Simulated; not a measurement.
The numbers below are computed, except where a source is named.
Valence configurations of No+ (all share [Rn]). Code: a radial shooting solver on a logarithmic mesh with Libxc functionals. Model: Dirac Kohn-Sham, PBEsol, spin-unpolarised, spherical densities, point nucleus; open shells fill j = l - 1/2 first. Energies are relative to 5f14 7s1; eigenvalues in eV.

| valence | E (eV) | e(5f5/2) | e(5f7/2) | e(6d3/2) | e(7p1/2) | e(7p3/2) |
|---|---|---|---|---|---|---|
| 5f14 7s1 | 0.000 | -13.955 | -11.620 | - | - | - |
| 5f14 7s0.5 7p0.5 | 1.886 | -14.594 | -12.258 | - | -6.401 | - |
| 5f14 6d1 | 3.433 | -12.916 | -10.584 | -5.803 | - | - |
| 5f14 7p1 | 3.785 | -15.223 | -12.885 | - | -6.741 | - |
| 5f13 7s2 | 4.005 | -20.139 | -17.690 | - | - | - |
| 5f13 6d1 7s1 | 6.760 | -18.652 | -16.208 | -7.846 | - | - |
| 5f13 7s1 7p1 | 8.308 | -21.336 | -18.885 | - | -7.719 | - |
| 5f13 7s0.5 7p1.5 | 10.488 | -21.917 | -19.465 | - | -7.997 | - |
| 5f12.5 6d1 7s1 7p0.5 | 12.256 | -22.351 | -19.850 | -9.401 | -7.409 | - |
| 5f12 7s0.5 7p2.5 | 26.025 | -30.011 | -27.442 | - | -9.588 | -7.545 |

NIST lists [Rn] 5f14 7s1 as the ground configuration; this level of theory agrees among the configurations tried. The energies are those of spherical spin-averaged densities, not of single terms.

Timing: 10 timed runs behind this took 0.35 to 0.52 s of wall time each (median 0.42 s), on one thread (processor not recorded).
